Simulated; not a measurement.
Reactions of `CC#CS[SiH3]`.

Isolated molecules relaxed with PBE0-D4/def2-TZVP; ΔE leaves out vibrations. CCSD(T)/CBS adds triple-zeta CCSD(T) − MP2 to the extrapolated MP2 energy (def2 sets, frozen cores). This one scheme is used for every species, atoms too. No spin–orbit coupling; open shells (•) take unrestricted orbitals. Spin–orbit coupling would lower the free atoms: a little for C, S, Si. For Ge outer-core shells are correlated without core-valence functions, so the limit isn't a true one: a few kJ/mol of doubt a bond, and 10 to 20 or more in all where bonds break to atoms. Scalar relativity is left out up to krypton. One conformer a species, not always the lowest.

Order these by ΔE at CCSD(T)/CBS, lowest first. (Estimate.)
A. `CC#CS[SiH3]` + `NCCN` → `CNCCN` + `C#CS[SiH3]`
B. `CC#CS[SiH3]` → 3 C• + 6 H• + S• + Si•
C. `CC#CS[SiH3]` → `C=C1C[SiH2]S1`
D. `CC#CS[SiH3]` → `C#CS[SiH3]` + `[CH2]` (triplet)
E. `CC#CS[SiH3]` + H₂ → `C#CS[SiH3]` + CH₄
F. `CC#CS[SiH3]` + `N[SiH](Cl)Cl` → `[SiH3]N[SiH](Cl)Cl` + `CC#CS`
G. `CC#CS[SiH3]` + `N[BH][GeH3]` → `N[B]([SiH3])[GeH3]` + `CC#CS`
H. `CC#CS[SiH3]` → `CC#CS` + `[SiH2]`

C (-105.3 kJ/mol), E (-46.3 kJ/mol), F (+5.3 kJ/mol), A (+46.3 kJ/mol), G (+71.4 kJ/mol), H (+295.7 kJ/mol), D (+456.8 kJ/mol), B (+4128.7 kJ/mol).

Largest T1 diagnostic: 0.014, for `[SiH2]`.

Wall-clock times of runs on species here (2 to 15 atoms): PBE0-D4/def2-TZVP relaxation (14 runs), 0.15 to 59 s each; PBE0-D4/def2-TZVP vibrational analysis (11 runs), 0.15 s to 2.9 min each. They ran on 2 to 4 threads of various AMD EPYC and Arm Neoverse processors (where recorded). Some hosts were shared, so the times are rough. The program was a development build.
